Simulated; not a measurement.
Correlation energies from several functionals, in hartree. Species: Ac2+ [Rn] 7s1; Es19+ [Hg]. Calculated with a radial shooting solver on a logarithmic mesh with Libxc functionals: non-relativistic Kohn-Sham, PBE, spin-polarised, spherical densities, point nucleus. Every spin shell is full or empty, so the densities are truly spherical. Functionals are evaluated on that one density, not self-consistently.

functional,Ac2+,Es19+
PW92,-9.2125,-9.2767
Chachiyo,-9.1163,-9.1973
PBE,-5.4383,-5.3342
PW91,-5.8345,-5.7637
AM05,-8.6955,-8.7752
SCAN,-5.4759,-5.3582
B95,-6.7952,-6.9055
Tao-Mo,-5.3214,-5.2327

Time and hardware: of two timed runs behind this, the shorter took 0.42 s of wall time and the longer 0.45 s, on one thread (processor not recorded).
